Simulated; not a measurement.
Relative stability

The two ends of one reaction step of C2H10OSi, closed shell (PBE0-D4/def2-TZVP).

A:

Si1  (-0.696, 1.314, 1.912)
C2  (-0.175, -1.420, -1.194)
C3  (0.752, -0.249, -1.467)
H4  (-1.813, 0.713, 1.131)
H5  (-0.401, 2.653, 1.329)
H6  (-1.099, 1.458, 3.330)
H7  (-0.391, -1.525, -0.129)
O8  (0.636, 0.345, 1.912)
H9  (0.264, -2.360, -1.536)
H10  (-1.130, -1.295, -1.710)
H11  (0.312, 0.700, -1.145)
H12  (1.717, -0.370, -0.963)
H13  (0.970, -0.149, -2.533)
H14  (1.054, 0.184, 1.064)
(Å)

B:

Si1  (-0.837, 0.821, 0.540)
C2  (-0.426, -0.565, -0.648)
C3  (0.155, -0.077, -1.972)
H4  (-1.848, 1.745, -0.046)
H5  (0.375, 1.635, 0.852)
H6  (-1.384, 0.303, 1.826)
H7  (0.794, -0.859, 2.892)
O8  (1.527, -0.852, 2.272)
H9  (0.277, -1.230, -0.137)
H10  (-1.337, -1.147, -0.822)
H11  (-0.539, 0.584, -2.498)
H12  (1.083, 0.481, -1.819)
H13  (0.384, -0.911, -2.640)
H14  (1.776, 0.073, 2.200)
(Å)

Program: an electronic-structure code. Basis: def2-TZVPP. Cores are frozen in the correlated methods. B3LYP uses VWN-RPA correlation.

**Question.** Which structure is lower at CCSD(T), and by how much? (Judge from chemistry; the value comes from the calculation.)

**Answer.** The calculation gives: A, by 91.1 kJ/mol (electronic energy, against the other). By their contacts, A is a complex of SiH₄O ([OH][SiH3]) + C₂H₆ (CC) and B is a complex of C₂H₈Si (CC[SiH3]) + H₂O.

All methods give the same order:

```json
{"method": "SPW92", "E(B) − E(A) (kJ/mol)": "78.8"}
{"method": "PBE-D4", "E(B) − E(A) (kJ/mol)": "80.1"}
{"method": "BLYP-D4", "E(B) − E(A) (kJ/mol)": "91.2"}
{"method": "r2SCAN-D4", "E(B) − E(A) (kJ/mol)": "91.8"}
{"method": "B97M-V", "E(B) − E(A) (kJ/mol)": "93.3"}
{"method": "PBE0-D4", "E(B) − E(A) (kJ/mol)": "83.8"}
{"method": "B3LYP-D4", "E(B) − E(A) (kJ/mol)": "94.1"}
{"method": "r2SCAN0-D4", "E(B) − E(A) (kJ/mol)": "92.3"}
{"method": "BHLYP-D4", "E(B) − E(A) (kJ/mol)": "99.7"}
{"method": "CAM-B3LYP-D4", "E(B) − E(A) (kJ/mol)": "97.6"}
{"method": "wB97X-V", "E(B) − E(A) (kJ/mol)": "91.3"}
{"method": "wB97M-V", "E(B) − E(A) (kJ/mol)": "89.5"}
{"method": "B2PLYP", "E(B) − E(A) (kJ/mol)": "96.8"}
{"method": "PBE-QIDH", "E(B) − E(A) (kJ/mol)": "89.4"}
{"method": "RPA on PBE", "E(B) − E(A) (kJ/mol)": "91.8"}
{"method": "HF", "E(B) − E(A) (kJ/mol)": "111.5"}
{"method": "MP2", "E(B) − E(A) (kJ/mol)": "92.4"}
{"method": "CCSD", "E(B) − E(A) (kJ/mol)": "93.7"}
{"method": "CCSD(T)", "E(B) − E(A) (kJ/mol)": "91.1"}
```

No T1 diagnostic of these runs exceeds 0.010.

Labels in which every atom is bracketed show which atoms are joined, not bond orders.

For scale, one of the runs: CCSD(T)/def2-TZVPP, 275 basis functions, launched by `dft run in.yaml --threads 8 --pin off --events-out ev --progress --plain --max-ram 19148MiB`. The run took 98 s on 8 CPU threads of an Arm Neoverse V1 (shared host), with 7.5 GiB of host memory at its peak.
